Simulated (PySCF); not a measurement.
Isomers of C7H13FSi.

All values: PBE0/pcSseg-1 (PySCF) at GFN2-xTB geometries, gas phase, one conformer each.

Question: Rank by the lowest Hirshfeld charge on any atom, lowest value first.
A. `[F:1][C@@H:2]1[CH2:3][CH2:4][CH:5]=[CH:6][C@@H:7]1[CH2:8][SiH3:9]` with C6–C7–C8–Si9 67°, F1–C2–C3–C4 173°, C2–C3–C4–C5 45°, C3–C4–C5–C6 -15°, C5–C6–C7–C8 105°
B. `[CH3:1]/[C:2](=[C:3](/[SiH3:4])[CH2:5][F:6])[CH:7]1[CH2:8][CH2:9]1` with C2–C3–C5–F6 163°, C1–C2–C7–C8 43°
C. `[CH3:1][C:2]#[C:3][Si@@H:4]([F:5])[C@H:6]([CH3:7])[CH2:8][CH3:9]` with C3–Si4–C6–C7 64°, Si4–C6–C8–C9 -169°

Answer: C (-0.207 e), A (-0.160 e), B (-0.119 e).

Question: Rank by HOMO energy, highest first.
A. `[F:1][C@@H:2]1[CH2:3][CH2:4][CH:5]=[CH:6][C@@H:7]1[CH2:8][SiH3:9]` with C6–C7–C8–Si9 67°, F1–C2–C3–C4 173°, C2–C3–C4–C5 45°, C3–C4–C5–C6 -15°, C5–C6–C7–C8 105°
B. `[CH2:1]=[C:2]([CH3:3])[C@@H:4]1[CH2:5][SiH2:6][C@@H:7]1[CH2:8][F:9]` with C1–C2–C4–C5 -167°, Si6–C7–C8–F9 71°, C2–C4–C5–Si6 -143°, C4–C5–Si6–C7 15°, C5–Si6–C7–C8 101°, C2–C4–C7–Si6 146°
C. `[CH3:1][C:2]#[C:3][Si@@H:4]([F:5])[C@H:6]([CH3:7])[CH2:8][CH3:9]` with C3–Si4–C6–C7 64°, Si4–C6–C8–C9 -169°
D. `[CH3:1]/[C:2](=[C:3](/[SiH3:4])[CH2:5][F:6])[CH:7]1[CH2:8][CH2:9]1` with C2–C3–C5–F6 163°, C1–C2–C7–C8 43°

Answer: D (-6.70 eV), B (-7.11 eV), A (-7.35 eV), C (-7.69 eV).

Question: Rank by LUMO energy, highest first.
A. `[CH3:1][C:2]#[C:3][Si@@H:4]([F:5])[C@H:6]([CH3:7])[CH2:8][CH3:9]` with C3–Si4–C6–C7 64°, Si4–C6–C8–C9 -169°
B. `[CH2:1]=[CH:2][Si@@H:3]1[CH2:4][CH2:5][C@@H:6]1[C@@H:7]([CH3:8])[F:9]` with C1–C2–Si3–C4 -135°, C5–C6–C7–C8 -176°
C. `[F:1][C@@H:2]1[CH2:3][CH2:4][CH:5]=[CH:6][C@@H:7]1[CH2:8][SiH3:9]` with C6–C7–C8–Si9 67°, F1–C2–C3–C4 173°, C2–C3–C4–C5 45°, C3–C4–C5–C6 -15°, C5–C6–C7–C8 105°
D. `[CH2:1]=[C:2]([CH3:3])[C@@H:4]1[CH2:5][SiH2:6][C@@H:7]1[CH2:8][F:9]` with C1–C2–C4–C5 -167°, Si6–C7–C8–F9 71°, C2–C4–C5–Si6 -143°, C4–C5–Si6–C7 15°, C5–Si6–C7–C8 101°, C2–C4–C7–Si6 146°

Answer: C (0.29 eV), D (0.02 eV), A (-0.15 eV), B (-0.49 eV).

All values together:

```json
{"SMILES": "C=C(C)[C@@H]1C[SiH2][C@@H]1CF", "μ (D)": "1.96", "HOMO (eV)": "-7.11", "LUMO (eV)": "0.02", "lowest IAO charge (e)": "-0.541 (C)", "highest IAO charge (e)": "+0.728 (Si)", "lowest Hirshfeld charge (e)": "-0.166 (C)", "highest Hirshfeld charge (e)": "+0.345 (Si)"}
{"SMILES": "F[C@@H]1CCC=C[C@@H]1C[SiH3]", "μ (D)": "1.77", "HOMO (eV)": "-7.35", "LUMO (eV)": "0.29", "lowest IAO charge (e)": "-0.533 (C)", "highest IAO charge (e)": "+0.596 (Si)", "lowest Hirshfeld charge (e)": "-0.160 (C)", "highest Hirshfeld charge (e)": "+0.313 (Si)"}
{"SMILES": "CC#C[Si@@H](F)[C@H](C)CC", "μ (D)": "2.68", "HOMO (eV)": "-7.69", "LUMO (eV)": "-0.15", "lowest IAO charge (e)": "-0.539 (F)", "highest IAO charge (e)": "+1.211 (Si)", "lowest Hirshfeld charge (e)": "-0.207 (F)", "highest Hirshfeld charge (e)": "+0.444 (Si)"}
{"SMILES": "C/C(=C(/[SiH3])CF)C1CC1", "μ (D)": "2.89", "HOMO (eV)": "-6.70", "LUMO (eV)": "-0.21", "lowest IAO charge (e)": "-0.432 (C)", "highest IAO charge (e)": "+0.587 (Si)", "lowest Hirshfeld charge (e)": "-0.119 (C)", "highest Hirshfeld charge (e)": "+0.285 (Si)"}
{"SMILES": "C=C[Si@@H]1CC[C@@H]1[C@@H](C)F", "μ (D)": "1.29", "HOMO (eV)": "-7.43", "LUMO (eV)": "-0.49", "lowest IAO charge (e)": "-0.548 (C)", "highest IAO charge (e)": "+0.869 (Si)", "lowest Hirshfeld charge (e)": "-0.166 (C)", "highest Hirshfeld charge (e)": "+0.362 (Si)"}
```

Conformers: `[CH2:1]=[C:2]([CH3:3])[C@@H:4]1[CH2:5][SiH2:6][C@@H:7]1[CH2:8][F:9]` with C1–C2–C4–C5 -167°, Si6–C7–C8–F9 71°, C2–C4–C5–Si6 -143°, C4–C5–Si6–C7 15°, C5–Si6–C7–C8 101°, C2–C4–C7–Si6 146°; `[F:1][C@@H:2]1[CH2:3][CH2:4][CH:5]=[CH:6][C@@H:7]1[CH2:8][SiH3:9]` with C6–C7–C8–Si9 67°, F1–C2–C3–C4 173°, C2–C3–C4–C5 45°, C3–C4–C5–C6 -15°, C5–C6–C7–C8 105°; `[CH3:1][C:2]#[C:3][Si@@H:4]([F:5])[C@H:6]([CH3:7])[CH2:8][CH3:9]` with C3–Si4–C6–C7 64°, Si4–C6–C8–C9 -169°; `[CH3:1]/[C:2](=[C:3](/[SiH3:4])[CH2:5][F:6])[CH:7]1[CH2:8][CH2:9]1` with C2–C3–C5–F6 163°, C1–C2–C7–C8 43°; `[CH2:1]=[CH:2][Si@@H:3]1[CH2:4][CH2:5][C@@H:6]1[C@@H:7]([CH3:8])[F:9]` with C1–C2–Si3–C4 -135°, C5–C6–C7–C8 -176°.

Cost: 5 timed runs behind this (PBE0/pcSseg-1 NMR shielding; inputs of 22 atoms) took 94 s to 2.1 min of wall time each (median 1.8 min), on one thread of Arm Neoverse N1 or Intel Xeon at 2.5 GHz. The hosts were shared, so the times are rough.
